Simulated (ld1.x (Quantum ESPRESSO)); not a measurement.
## LDA (PZ) PAW dataset for astatine, scalar-relativistic all-electron reference.

ld1.x (Quantum ESPRESSO) 7.5 input, shortened:

```
&input
   title='At', zed=85., rel=1, dft='PZ', iswitch=3,
   config='[Xe] 4f14 5d10 6s2 6p5'
 /
 &inputp
   pseudotype=3, lpaw=.true., tm=.true., lloc=-2, rcloc=2.00,
   nlcc=.true., rcore=1.00,
   which_augfun='PSQ', rmatch_augfun_nc=.true.
 /
6
6S  1  0   2.00   0.00  1.45  1.85  0.0
6S  1  0   0.00   0.05  1.45  1.85  0.0
6P  2  1   5.00   0.00  1.55  2.15  0.0
6P  2  1   0.00   0.85  1.55  2.15  0.0
5D  3  2  10.00   0.00  1.45  1.80  0.0
5D  3  2   0.00  -2.60  1.45  1.80  0.0
 &test
   configts(1)='5d10 6s2 6p5'
 /
```

All-electron outer shells of the reference configuration (LDA (PZ), scalar-relativistic, ld1.x):

| shell | level (eV) | outermost node (bohr) | outermost maximum (bohr) |
| --- | --- | --- | --- |
| 5s | -186.73 | 0.43 | 0.74 |
| 5p | -116.90 | 0.46 | 0.81 |
| 5d | -39.73 | 0.49 | 0.97 |
| 6s | -19.66 | 0.93 | 1.70 |
| 6p | -6.85 | 1.07 | 2.16 |

(1) Estimate the cutoffs (Ry, on a coarse ladder) from which the occupation-weighted sum of valence levels, in a spherical-Bessel basis at the reference potential, stays within 10 and 1 mRy of its value at 400 Ry.

(2) Does the potential have ghost states?

(3) Is the overlap operator S = 1 + Σ q|β⟩⟨β| positive definite (Bessel basis up to 400 Ry)?

(4) Which valence shell sets the plane-wave cutoff?

(5) Tests: 5d10 6s2 6p4; 5d10 6s2 6p3; 5d10 6s2 6p2; 5d10 6s2 6p5.3; 5d10 6s1 6p5; 5d9 6s2 6p5; 5d10 6s2 6p4.5. Which has the largest error in its energy relative to the reference configuration, and how large is it?

Results:

(1) 45 Ry and 80 Ry.

(2) No extra level below or beside the all-electron valence levels (s, p, d, f tested).

(3) Yes: its lowest eigenvalue is 0.41 (s channel).

(4) 5d: its level needs 45 Ry to come within 1 mRy, against 15 Ry for 6s.

(5) 5d9 6s2 6p5, with -94 meV (all-electron minus pseudo) on +46.50 eV.

Run time: the calculation behind this took 4.3 s of wall time on one thread (processor not recorded).
